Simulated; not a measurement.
C2H5F3Si (`C[SiH2]C(F)(F)F`). Total charge 0; spin multiplicity 1.

| atom | x (Å) | y (Å) | z (Å) |
| --- | --- | --- | --- |
| C1 | 0.039 | -0.693 | 1.442 |
| Si2 | -0.787 | -0.104 | -0.117 |
| C3 | 0.555 | 0.717 | -1.241 |
| F4 | 1.149 | 1.763 | -0.631 |
| F5 | 0.054 | 1.178 | -2.400 |
| F6 | 1.539 | -0.148 | -1.560 |
| H7 | -0.687 | -1.167 | 2.106 |
| H8 | 0.496 | 0.143 | 1.974 |
| H9 | 0.818 | -1.423 | 1.211 |
| H10 | -1.368 | -1.209 | -0.916 |
| H11 | -1.808 | 0.943 | 0.131 |

Question: List the harmonic frequencies (cm⁻¹, unscaled) at PBE0-D4/def2-TZVP. (Best estimate.)

Answer: the program gave: 56, 125, 145, 219, 272, 400, 480, 520, 521, 668, 691, 739, 756, 882, 887, 941, 1121, 1132, 1234, 1283, 1448, 1450, 2243, 2252, 3058, 3144, 3148.

Question: Is this a minimum?

Answer: Yes, all 27 modes are real.

Question: Give the ideal-gas thermochemistry at 298.15 K and 1 bar (rigid rotor, harmonic oscillator; point group Cs, symmetry number 1).

Answer: Zero-point energy 178.3 kJ/mol; H(298) − E = 200.8 kJ/mol; entropy 360.6 J/(mol·K), of which translation 167.9, rotation 114.9, vibration 77.8; G(298) − E = 93.3 kJ/mol. Modes under 100 cm⁻¹ are hindered rotations or soft bends, so the harmonic entropy is rough.

Question: Rotational constants (cm⁻¹)?

Answer: 0.1428, 0.06511, 0.0604.

Wall-clock times of runs on this molecule (11 atoms): PBE0-D4/def2-TZVP relaxation, 26 s; PBE0-D4/def2-TZVP vibrational analysis, 3.1 min. They ran on 4 threads of Arm Neoverse V1. The hosts were shared, so the times are rough. The program was a development build.
